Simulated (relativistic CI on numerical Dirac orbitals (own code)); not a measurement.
**What each ingredient does to the levels of Ra XVIII**

Base calculation: Dirac-Coulomb-Breit CI, KLI orbitals optimised for each configuration, QED by a radiative potential, unscaled Slater integrals.

CI space (outside the closed core [Kr] 4d10): 4f14.5s2.5p6.5d3, 4f14.5s2.5p6.5d2.5f, 4f14.5s2.5p5.5d4, 4f14.5s2.5p6.5d2.6s, 4f14.5s2.5p6.5d2.5g, 4f14.5s.5p6.5d4, 4f14.5s2.5p6.5d2.6p, 4f14.5s2.5p5.5d3.5f, 4f14.5s2.5p6.5d.5f.6s, 4f14.5s2.5p6.5d.6s.6p, 4f14.5s2.5p6.5d2.6d, 4f14.5s2.5p5.5d3.5g, 4f14.5s.5p6.5d3.5f, 4f14.5s2.5p5.5d3.6s, 4f14.5s2.5p6.5d2.7s, 4f14.5s2.5p6.5d2.6f, 4f14.5s2.5p6.5d2.7p, 4f14.5s2.5p6.5d.5f.5g, 4f14.5s2.5p6.5d.5g.6p, 4f14.5s2.5p6.5d2.7d, 4f13.5s2.5p6.5d4, 4f14.5s2.5p6.5d2.8s, 4f14.5s2.5p6.5d2.8p, 4f14.5s2.5p6.5d.5f2, 4f14.5s2.5p6.5f3, 4f14.5s2.5p6.5f2.6s, 4f14.5s2.5p6.5f2.5g, 4f14.5s2.5p6.5f2.6p, 4f14.5s2.5p6.5d.6s2, 4f14.5s2.5p6.5f.6s2, 4f14.5s2.5p6.5g.6s2, 4f14.5s2.5p6.6s2.6p, 4f14.5s2.5p6.5d.5f.6p, 4f14.5s2.5p6.5f.6s.6p, 4f14.5s2.5p6.5f.5g.6p, 4f14.5s2.5p6.5f.6p2, 4f14.5s2.5p6.5d.5g2, 4f14.5s2.5p6.5f.5g2, 4f14.5s2.5p6.5g2.6s, 4f14.5s2.5p6.5g3, 4f14.5s2.5p6.5g2.6p, 4f14.5p6.5d5, 4f14.5p5.5d6, 4f14.5s2.5p6.5d.6p2, 4f14.5s2.5p6.6s.6p2, 4f14.5s2.5p6.5g.6p2, 4f14.5s2.5p6.6p3, 4f14.5s2.5p6.5d.5g.6s, 4f14.5s2.5p6.5f.5g.6s, 4f14.5s2.5p6.5g.6s.6p, 4f14.5s.5p6.5d2.6s2, 4f14.5s.5p6.5d.5f.6s2, 4f14.5s.5p6.5d.5g.6s2, 4f14.5s.5p6.5d.6s2.6p. Double excitations out of closed p, d and f shells are left out; levels of such configurations are missing from the list, as are those of other unlisted configurations, and high levels can miss mixing partners. These lack a partner that the ground configuration has and come out too high: 4f14.5s2.5p5.5d3.5f, 4f14.5s2.5p6.5d2.6d, 4f14.5s2.5p5.5d3.5g, 4f14.5s.5p6.5d3.5f, 4f14.5s2.5p5.5d3.6s.

The lowest level and the first level of each name with at least 55 % of one term (blank where a level has no safe partner in the second run):

```
                     Level  Base (cm⁻¹)  Shift (cm⁻¹)
   4f14.5s2.5p6.5d3 4F_3/2            0             0
   4f14.5s2.5p6.5d3 4F_5/2        43889         +1135
   4f14.5s2.5p6.5d3 4P_1/2        63125          -796
   4f14.5s2.5p6.5d3 4P_5/2        93927         -2601
   4f14.5s2.5p6.5d3 2P_1/2       123205         -1090
  4f14.5s2.5p6.5d3 2H_11/2       126900         -1414
   4f14.5s2.5p6.5d3 2F_7/2       141650         -2958
4f14.5s2.5p6.5d2.6s 4F_3/2       735946         -3114
4f14.5s2.5p6.5d2.6s 4P_1/2       771472         -6100
4f14.5s2.5p6.5d2.6s 4F_7/2       791089         -2790
4f14.5s2.5p6.5d2.6s 4P_3/2       808701         -4549
 4f14.5s2.5p5.5d4 4I°_15/2       812133          +889
```

At this charge energies of transitions that change n are usually good to better than 1 %, and those within a shell (Δn = 0) to a few per cent. Terms inside the open d or f shell come out 10 to 20 % too wide with unscaled integrals.

**Question.** One thing was changed in a second run, which moved the levels as shown. Which?
A. Breit term removed
B. QED terms removed
C. valence Slater integrals scaled by 0.9
D. configuration mixing switched off

**Answer.** C. Valence Slater integrals scaled by 0.9. Scaling acts on the splittings between terms and on the mixing, and leaves the fine structure of pure LS terms nearly alone; in jj coupling it moves the levels of one term differently.

LS names give the leading component of a level, which can be under half, so a name can repeat, a term be missing and a line seem to break the LS rules.

Timing: two timed runs behind this took 11 s of wall time each, on one thread of Arm Neoverse V1. The hosts were shared with other jobs, which can slow a run.
